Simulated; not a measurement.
Two members of one family (Series W(S)2X2), computed with an electronic-structure code in the gas phase; def2 core potentials for W, no spin–orbit coupling. Names give formal oxidation states. A dash marks a value that wasn't run or was left out as unsound. The structures are stationary points that may keep the symmetry of their start. Remarks come from the PBE and PBE0 runs and from stability tests at other levels; not every state was tested. HOMO above LUMO (over both spins in singlets and doublets, within one spin in higher multiplets; at PBE or PBE0), or a gap under 0.15 eV within one spin, warns that the state may not be the lowest or that an electron is smeared out.

First: WS2(SMe)2 (singlet, charge 0, PBE-D4/def2-SVP geometry).

```xyz
13

W    -0.623   -1.164    1.056
S     0.456    0.114    2.418
S    -1.599   -2.807    2.031
S     0.886   -2.094   -0.444
C     2.015   -0.704   -0.872
H     1.465    0.126   -1.353
H     2.755   -1.109   -1.589
H     2.525   -0.337    0.039
S    -2.291    0.090    0.036
C    -1.503    1.724   -0.279
H    -1.254    2.210    0.684
H    -2.244    2.330   -0.835
H    -0.589    1.623   -0.892
```

```tsv
level	HOMO (eV)	LUMO (eV)	gap (eV)	vertical IE (eV)	vertical triplet (eV)
PBE-D4/def2-SVP	-6.11	-3.63	2.48	–	–
PBE-D4/def2-TZVP	-6.11	-3.67	2.44	8.45	2.40
r2SCAN-D4/def2-TZVP	-6.37	-3.68	2.69	–	2.42
PBE0-D4/def2-SVP	-7.20	-3.06	4.14	–	–
PBE0-D4/def2-TZVP	-7.15	-3.04	4.11	8.71	2.39
```

Metal–donor distances: 4 × S 2.15 to 2.32 Å. Remarks: restricted SCF unstable in HF, gap within one spin near zero at PBE or PBE0 (+1 doublet), gap within one spin near zero at PBE or PBE0 (triplet).

Second: WS2(OMe)2 (singlet, charge 0, PBE-D4/def2-SVP geometry).

Cartesian coordinates in Å:
```
W 0.5132 0.1257 0.1809
S 2.1089 1.0303 -0.9605
S 1.2596 -0.2147 2.1800
O 0.0392 -1.5065 -0.5988
C 0.5761 -2.7452 -1.0103
H 1.3895 -2.5885 -1.7517
H -0.2314 -3.3448 -1.4792
H 0.9810 -3.3010 -0.1376
O -0.9480 1.2924 0.2550
C -1.3389 2.5608 0.7360
H -1.1734 2.6267 1.8337
H -2.4179 2.7035 0.5213
H -0.7578 3.3611 0.2313
```

Question: Estimate the same table for the second.

Answer: 
| level | HOMO (eV) | LUMO (eV) | gap (eV) | vertical IE (eV) | vertical triplet (eV) |
| --- | --- | --- | --- | --- | --- |
| PBE-D4/def2-SVP | -5.71 | -2.97 | 2.74 | – | – |
| PBE-D4/def2-TZVP | -5.74 | -3.05 | 2.69 | 8.39 | 2.51 |
| r2SCAN-D4/def2-TZVP | -6.01 | -3.05 | 2.96 | – | 2.45 |
| PBE0-D4/def2-SVP | -6.84 | -2.39 | 4.45 | – | – |
| PBE0-D4/def2-TZVP | -6.82 | -2.42 | 4.40 | 8.55 | 2.32 |

Metal–donor distances: 2 × S 2.16 Å, 2 × O 1.87 Å.

Cost: 22 timed runs behind this (inputs of 13 atoms) took 2.8 s to 1.9 min of wall time each (median 9.8 s), on 2 to 4 threads of AMD EPYC 7R13 or Intel Xeon Platinum 8259CL, plus one NVIDIA H100 GPU for 8 of the runs. For example: PBE-D4/def2-SVP single point (2 runs), 2.8 to 3.5 s each on 2 to 4 threads; PBE-D4/def2-TZVP single point (6 runs), 3 to 13 s each on 2 to 4 threads, plus one NVIDIA H100 GPU for 3 of the runs; PBE0-D4/def2-TZVP single point (6 runs), 5 to 34 s each on 2 to 4 threads, plus one NVIDIA H100 GPU for 3 of the runs; PBE-D4/def2-SVP relaxation (2 runs), 22 s to 1.9 min each on 2 to 4 threads. This isn't a like-for-like benchmark. The hosts and some GPUs were shared with other jobs. The program was a development build.
